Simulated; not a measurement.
System: sum formula H4SiO2, charge 0, multiplicity 1. SMILES: O[SiH2]O. Conformer: Cs at every level (the H4-Si1-H5 mirror plane relates the two OH groups).

Atoms: Si1, O2, O3, H4, H5, H6, H7. Bonds: Si1-O2, Si1-O3, Si1-H4, Si1-H5, O2-H6, O3-H7.

Optimised bond lengths (Å) and angles (degrees) at several levels: HF/def2-TZVP with the program; SVWN5/def2-TZVP with the program; r2SCAN/def2-TZVP with the program; wB97X-V/def2-TZVP with the program; MP2/def2-TZVP with the program.

```json
[
 {"coordinate": "Si1-O2", "HF/def2-TZVP": "1.623", "SVWN5/def2-TZVP": "1.638", "r2SCAN/def2-TZVP": "1.643", "wB97X-V/def2-TZVP": "1.644", "MP2/def2-TZVP": "[?]"},
 {"coordinate": "Si1-H4", "HF/def2-TZVP": "1.462", "SVWN5/def2-TZVP": "1.483", "r2SCAN/def2-TZVP": "1.472", "wB97X-V/def2-TZVP": "1.472", "MP2/def2-TZVP": "[?]"},
 {"coordinate": "Si1-H5", "HF/def2-TZVP": "1.478", "SVWN5/def2-TZVP": "1.501", "r2SCAN/def2-TZVP": "1.489", "wB97X-V/def2-TZVP": "1.488", "MP2/def2-TZVP": "[?]"},
 {"coordinate": "O2-H6", "HF/def2-TZVP": "0.939", "SVWN5/def2-TZVP": "0.970", "r2SCAN/def2-TZVP": "0.960", "wB97X-V/def2-TZVP": "0.959", "MP2/def2-TZVP": "[?]"},
 {"coordinate": "O2-Si1-O3", "HF/def2-TZVP": "113.5", "SVWN5/def2-TZVP": "114.5", "r2SCAN/def2-TZVP": "114.3", "wB97X-V/def2-TZVP": "114.1", "MP2/def2-TZVP": "[?]"},
 {"coordinate": "O2-Si1-H4", "HF/def2-TZVP": "106.7", "SVWN5/def2-TZVP": "105.3", "r2SCAN/def2-TZVP": "105.6", "wB97X-V/def2-TZVP": "105.9", "MP2/def2-TZVP": "105.6"}
]
```

Complete the blanks.


- Si1-O2, MP2/def2-TZVP: 1.647
- Si1-H4, MP2/def2-TZVP: 1.465
- Si1-H5, MP2/def2-TZVP: 1.481
- O2-H6, MP2/def2-TZVP: 0.961
- O2-Si1-O3, MP2/def2-TZVP: 114.6
